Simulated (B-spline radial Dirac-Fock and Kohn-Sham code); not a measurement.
**Hs⁸⁺: scattering cross sections and density moments**

System: the Hs⁸⁺ ion, [Rn] 5f14 (predicted ground configuration).

Level of theory: relativistic Hartree-Fock (Dirac-Fock) wave functions, averaged over the configuration; a radial atomic solver.

| Quantity | Value |
| --- | --- |
| Sum of ⟨r⟩ | 42.14 bohr |
| Sum of ⟨r²⟩ | 32.53 bohr² |
| Sum of ⟨1/r⟩ | 1074.9 per bohr |
| Langevin diamagnetic susceptibility | -25.8 × 10⁻⁶ cm³/mol |
| Lamb shielding (α²/3)Σ⟨1/r⟩ | 19080 ppm |

Coherent scattering is the Thomson cross section weighted by f₀², without anomalous dispersion; incoherent scattering is Klein-Nishina weighted by S. The Lamb formula is the non-relativistic shielding expression. Electron correlation is left out.

| hν (keV) | coherent (b) | incoherent (b) | incoherent per electron (b) |
| --- | --- | --- | --- |
| 2 | 6267 | 1.756 | 0.0176 |
| 8.0478 | 3656 | 11.50 | 0.115 |
| 17.4793 | 1805 | 22.17 | 0.222 |
| 20 | 1556 | 24.26 | 0.243 |
| 30 | 939.8 | 30.12 | 0.301 |
| 50 | 457.8 | 35.92 | 0.359 |
| 100 | 154.0 | 39.15 | 0.391 |
| 500 | 9.125 | 27.81 | 0.278 |

Incoherent scattering overtakes coherent scattering between 100 and 500 keV.

Values without a named source are computed, but for edge energies of neutral atoms, which are taken from tables.
